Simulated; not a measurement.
Relaxation path of C4H7 (intended: SMILES [CH]=C(C)C) (bond C4-H10 stretched by 1.4 A). Level of theory: PBE-D3(BJ)/def2-TZVP, unrestricted.

```xyz
11

C     -0.6836     1.6379     0.2563
C     -0.1462     0.4658     0.1423
C      1.3410     0.2392     0.0955
C     -0.9603    -0.8174     0.0385
H     -1.6523     2.0757     0.3075
H      1.8789     1.1607     0.2985
H      1.6303    -0.5104     0.8312
H      1.6300    -0.1235    -0.8902
H     -2.0227    -0.6025    -0.0419
H     -0.2273    -2.1013    -1.9624
H     -0.7878    -1.4240     0.9252
```
Charge 0, spin multiplicity 2.

Energy above the end point at selected evaluations of the optimiser (among those left out are the two trial steps at which the energy rose):

```tsv
evaluation	kcal/mol
1	98.99
2	87.34
4	63.14
5	45.95
6	22.53
7	1.14
9	0.10
10	0.04
11	0.01
12	0.00
14	0.00
15	0.00
```

Distances along the way (Å):

```csv
evaluation,C4–H10,C1–H5,C1–C2
1,2.49,1.06,1.29
3,2.13,1.09,1.33
6,1.41,1.09,1.35
9,1.10,1.09,1.32
12,1.10,1.09,1.32
15,1.10,1.09,1.32
```

Outcome: the intended bonds are there; minimum (Cs). <S²> = 0.76.
